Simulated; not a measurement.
Reaction (substitution at a C–B bond): `CBC(C)F` + `BN` → `BNC(C)F` + `BC`

Program: an electronic-structure code. Geometries: PBE0-D4/def2-TZVP. ΔE: electronic, gas phase. CCSD(T)/CBS adds triple-zeta CCSD(T) − MP2 to the extrapolated MP2 energy (def2 sets, frozen cores). This one scheme is used for every species. DFT in def2-TZVPP. One conformer a species, not always the lowest.

Question: Is it downhill or uphill in electronic energy at CCSD(T)/CBS, and by how much? (Best estimate.)

Answer: Computed: Uphill: ΔE = +0.36 eV.

Question: What do these levels give: ωB97X-V, ωB97M-V, HF/def2-TZVPP, HF/def2-QZVPP, SCS-MP2/def2-QZVPP, MP2/CBS(def2)? (Estimate.)

Answer: The calculation gave: ωB97X-V 0.34, ωB97M-V 0.37, HF/def2-TZVPP 0.26, HF/def2-QZVPP 0.26, SCS-MP2/def2-QZVPP 0.32, MP2/CBS(def2) 0.36 eV.

Largest T1 diagnostic among the species: 0.012.

In def2-TZVPP, CCSD(T) changes the Hartree–Fock value by +0.07 eV (the triples alone add −0.00 eV) and MP2 changes it by +0.07 eV.

Wall-clock times of runs on species here: CCSD(T)/def2-TZVPP single point (4 runs), 2.1 s to 3.3 min each. They ran on 2 to 4 threads of Arm Neoverse V1 or Arm Neoverse V2 (where recorded). Some shared hosts; development build.
